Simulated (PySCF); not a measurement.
Cost against size for one kind of job: GIAO PBE0/pcSseg-1 NMR shielding, non-relativistic, gas phase in PySCF; work: shieldings, charges and field gradients. Hardware: an Arm Neoverse V2 with one thread, no GPU, on a shared host. Other jobs ran on the host; a repeat could differ by tens of per cent or more.

| species (SMILES) | atoms | electrons | basis functions | SCF cycles | wall time |
| --- | --- | --- | --- | --- | --- |
| [NH2][GeH2][GeH3] | 10 | 78 | 134 | 11 | ? |
| [GeH3][NH][GeH3] | 10 | 78 | 134 | 11 | 9.3 s |
| CCCOB(O)Br | 15 | 82 | 183 | 12 | 36 s |
| B/C(=C\C)CCBF | 19 | 60 | 191 | 14 | ? |
| C=[C](OC(C)C)[GeH]([F])[F] | 19 | 98 | 227 | 13 | 40 s |
| CC[PH2+]CC(C)(C)C | 26 | 74 | 233 | 12 | 50 s |
| C[O][GaH][C@H](O[SiH3])[SiH2]C | 21 | 106 | 239 | 13 | 53 s |
| C=C[C@H](CC(F)(F)F)C(=O)Br | 17 | 112 | 241 | 13 | 52 s |
| CC#C[P@@](=O)(O)C(C)(C)C | 23 | 86 | 242 | 16 | 53 s |
| CC#C[P@](=O)(O)CCCC | 23 | 86 | 242 | 15 | 52 s |
| C#C[Si@@H](O[SiH3])[Si@H](C)S[SiH3] | 21 | 110 | 248 | 14 | 51 s |

**Question.** Estimate the withheld figures.

**Answer.** `[NH2][GeH2][GeH3]`: 8.8 s; `B/C(=C\C)CCBF`: 23 s.

**Question.** With all rows, how does the wall time grow with the number of basis functions N?

**Answer.** A straight line through log(time) against log(N) has slope 2.9 between N = 134 and 248, and the rows scatter about it by a factor of about 1.2 (standard error of the fit). This is a fit to these rows, whose iteration counts differ, not the method's formal scaling.
